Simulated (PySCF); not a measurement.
Species: C₅H₇O₂ (doublet state).
Numbering: `[CH2:1][C@@H:2]([CH:3]=[O:4])[CH2:5][CH:6]=[O:7]` (hydrogens: H8, H9 on C1; H10 on C2; H11 on C3; H12, H13 on C5; H14 on C6)

Cartesian coordinates in Å at the GFN2-xTB level; atoms count from 1:
```
atom  x, y, z in Å
C1    -1.0733    1.0708    0.8219
C2    -0.6366   -0.2608    0.3933
C3    -0.9863   -0.5779   -1.0811
O4    -1.8227   -0.0384   -1.7354
C5     0.8713   -0.4677    0.5938
C6     1.6331    0.2455   -0.4855
O7     1.1696    0.5221   -1.5562
H8    -2.1202    1.2726    0.9360
H9    -0.4030    1.9043    0.7361
H10   -1.1935   -1.0370    0.9399
H11   -0.4383   -1.4686   -1.4456
H12    1.1308   -1.5282    0.5154
H13    1.1853   -0.1211    1.5788
H14    2.6831    0.4840   -0.2335
```

The hyperfine couplings belong to this conformer and change with its torsions.

Method: PySCF 2.14.0, UKS B3LYP, pcH-1 on C H O, non-relativistic, mean-field spin-orbit, GIAO. The structure is a single GFN2-xTB conformer in the gas phase; no vibrational or solvent corrections. The geometry wasn't refined by DFT: couplings that depend on bond lengths, twists or pyramidal angles can differ widely from those at the functional's own minimum. No stability test was run, so a lower SCF solution isn't excluded.

Q: Predict the first-order ENDOR lines of H8/H9, H10, H11 and H13 under fast tumbling at B = 3362.4 mT (W band).

A: ν± = |νn ± a/2|, one line for each electron-spin manifold; νn = |g_N| × 7.62259 MHz/T × B.

| nuclei | isotope | g_N | νn (MHz) | a_iso (MHz) | lower line (MHz) | upper line (MHz) |
| --- | --- | --- | --- | --- | --- | --- |
| H8/H9 | 1H | 5.5857 | 143.16 | -57.32 | 114.50 | 171.82 |
| H10 | 1H | 5.5857 | 143.16 | 55.02 | 115.65 | 170.67 |
| H11 | 1H | 5.5857 | 143.16 | 24.37 | 130.98 | 155.35 |
| H13 | 1H | 5.5857 | 143.16 | -1.69 | 142.32 | 144.01 |

Q: Which pairs are centred on the nuclear Larmor frequency, and which on half the coupling?

A: Centred on νn, since |a| < 2νn: H8/H9, H10, H11 and H13. No pair has |a| > 2νn.

Q: At what field would the lower line of H8/H9 fall to zero frequency?

A: Where νn = |a|/2, that is B = 28.66 MHz/(5.5857 × 7.62259 MHz/T) = 673 mT, as far as first order holds there.

Means are taken over nuclei equivalent by connectivity, which assumes that they swap fast.

The largest Mulliken spin populations are on C1 (+1.07) and C2 (-0.08). C1 is the only atom above +0.15. The angles at C1 add up to 357.5°, so it is nearly planar; its axial dipolar tensor and the negative couplings of its protons fit spin in a p orbital normal to that plane.

Timing: the PySCF run behind this (14 atoms in its input) took 57 s of wall time on one thread of Arm Neoverse V1, with a peak memory of 0.94 GiB. The host was shared with other jobs, which can slow a run.
